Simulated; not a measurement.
Task: Charge is removed step by step from the 4f down level of Dy2+, starting from [Xe] 4f(up 7, down 3). Calculated with a radial shooting solver on a logarithmic mesh with Libxc functionals: scalar-relativistic Kohn-Sham, r2SCAN, spin-polarised, spherical densities, finite nucleus; meta-GGA in the generalised Kohn-Sham scheme; Fermi nuclear charge, rms radius 5.2218 fm. At the starting occupation the eigenvalue is -14.420 eV. Estimate the energy to remove one whole electron from this level, the eigenvalue at the end, and how far E(n) bends from a straight line.

Result: Delta-SCF 22.628 eV; final eigenvalue -31.264 eV; the deviation from the straight line is -2.109 eV at 0.5 electron removed, the largest on the grid computed. Slater's transition state (half an electron removed) gives 22.468 eV. Integrating minus the eigenvalue over the occupation (Janak's theorem) gives 22.592 eV. In this scalar-relativistic scheme the density is built from large components alone, so the theorem holds only approximately. The mean slope of the eigenvalue, de/dn, is 16.8 eV per electron. Ionisation energy of Dy2+ in the NIST Atomic Spectra Database: 22.89 eV (semi-empirical).

Cost: 9 timed runs behind this needed 0.13 to 0.15 s of wall time each (median 0.14 s), on one thread (processor not recorded).
